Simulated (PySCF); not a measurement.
Intended: HBF, charge +1, singlet, at a GFN2-xTB geometry (a state made from the parent by changing its charge), B3LYP/6-31G*, IEF-PCM(water) in PySCF.

Here is a job for PySCF.
```python
from pyscf import gto, scf, dft, solvent

mol = gto.M(
    atom='''
B    -0.000000   -0.000000   -0.640345
F     0.000000    0.000000    0.557288
H    -0.000000   -0.000000   -1.813872
''',
    basis='6-31g*',
    charge=1,
    spin=0,
    verbose=4,
)

mf = dft.RKS(mol)
mf.xc = 'b3lyp'
mf.PCM()
mf.kernel()
```

What the program printed (banner, timings and long lists left out):

```
PySCF version 2.14.0

[INPUT] verbose = 4
[INPUT] num. atoms = 3
[INPUT] num. electrons = 14
[INPUT] charge = 1
[INPUT] spin (= nelec alpha-beta = 2S) = 0
[INPUT] symmetry False subgroup None
[INPUT] Mole.unit = angstrom
[INPUT] Symbol           X                Y                Z      unit          X                Y                Z       unit  Magmom
[INPUT]  1 B      0.000000000000   0.000000000000  -0.640345000000 AA    0.000000000000   0.000000000000  -1.210076675235 Bohr   0.0
[INPUT]  2 F      0.000000000000   0.000000000000   0.557288000000 AA    0.000000000000   0.000000000000   1.053121692507 Bohr   0.0
[INPUT]  3 H      0.000000000000   0.000000000000  -1.813872000000 AA    0.000000000000   0.000000000000  -3.427721305017 Bohr   0.0

nuclear repulsion = 24.1465603513128
number of shells = 14
number of NR pGTOs = 58
number of NR cGTOs = 30
basis = 6-31g*
ecp = {}

******** <class 'pyscf.dft.rks.RKS'> ********
method = RKS
initial guess = minao
damping factor = 0
level_shift factor = 0
DIIS = <class 'pyscf.scf.diis.CDIIS'>
diis_start_cycle = 1
diis_space = 8
diis_damp = 0
SCF conv_tol = 1e-09
SCF conv_tol_grad = None
SCF max_cycles = 50
direct_scf = True
direct_scf_tol = 1e-13
XC library pyscf.dft.libxc version 7.1.2
    S. Lehtola, C. Steigemann, M. J. T. Oliveira, and M. A. L. Marques,  SoftwareX 7, 1–5 (2018)
XC functionals = b3lyp
    P. J. Stephens, F. J. Devlin, C. F. Chabalowski, and M. J. Frisch,  J. Phys. Chem. 98, 11623 (1994)
radial grids:
    Treutler-Ahlrichs [JCP 102, 346 (1995); DOI:10.1063/1.469408] (M4) radial grids

becke partition: Becke, JCP 88, 2547 (1988); DOI:10.1063/1.454033
pruning grids: <function nwchem_prune>
grids dens level: 3
symmetrized grids: False
atomic radii adjust function: <function treutler_atomic_radii_adjust>
small_rho_cutoff = 0
Set gradient conv threshold to 3.16228e-05
Initial guess from minao.
tot grids = 38120
init E= -125.423404915863
  HOMO = -0.491326674960197  LUMO = -0.0579596436344283  gap/eV = 11.79252
cycle= 1 E= -124.915221525629  delta_E= 0.508  |g|= 0.445  |ddm|= 1.65
  HOMO = -0.784250333069757  LUMO = -0.377717940678886  gap/eV = 11.06231
cycle= 2 E= -124.829534716132  delta_E= 0.0857  |g|= 0.874  |ddm|= 0.722
  HOMO = -0.820399076060032  LUMO = -0.36540035037481  gap/eV = 12.38115
cycle= 3 E= -124.957877665149  delta_E= -0.128  |g|= 0.045  |ddm|= 0.427
  HOMO = -0.807842357420409  LUMO = -0.348870869511535  gap/eV = 12.48925
cycle= 4 E= -124.958283340757  delta_E= -0.000406  |g|= 0.00435  |ddm|= 0.0373
  HOMO = -0.807388220674446  LUMO = -0.349069362761711  gap/eV = 12.47149
cycle= 5 E= -124.958288149544  delta_E= -4.81e-06  |g|= 0.00025  |ddm|= 0.00388
  HOMO = -0.807612829498074  LUMO = -0.349141732906954  gap/eV = 12.47563
cycle= 6 E= -124.958288170264  delta_E= -2.07e-08  |g|= 6.4e-05  |ddm|= 0.000296
  HOMO = -0.807590083869743  LUMO = -0.349142847749491  gap/eV = 12.47498
cycle= 7 E= -124.958288171313  delta_E= -1.05e-09  |g|= 7.86e-06  |ddm|= 5.62e-05
  HOMO = -0.80759056881094  LUMO = -0.349142590220178  gap/eV = 12.47500
cycle= 8 E= -124.958288171323  delta_E= -9.95e-12  |g|= 8.99e-07  |ddm|= 3.6e-06
  HOMO = -0.807590697395811  LUMO = -0.349142755551755  gap/eV = 12.47500
Extra cycle  E= -124.958288171323  delta_E= 5.68e-14  |g|= 1.44e-06  |ddm|= 1.26e-06
converged SCF energy = -124.958288171323
```

Task: What went wrong, and how is it mended?

Result: mf.PCM() returns a new object, which wasn't kept. The run ends without an error, but with the wrong result: -124.95829 Eh against -125.07009 Eh for the correct input (70.2 kcal/mol). Mend: mf = mf.PCM().
```diff
 mf.xc = 'b3lyp'
-mf.PCM()
+mf = mf.PCM()
+mf.with_solvent.method = 'IEF-PCM'
+mf.with_solvent.eps = 78.3553
 mf.kernel()
```
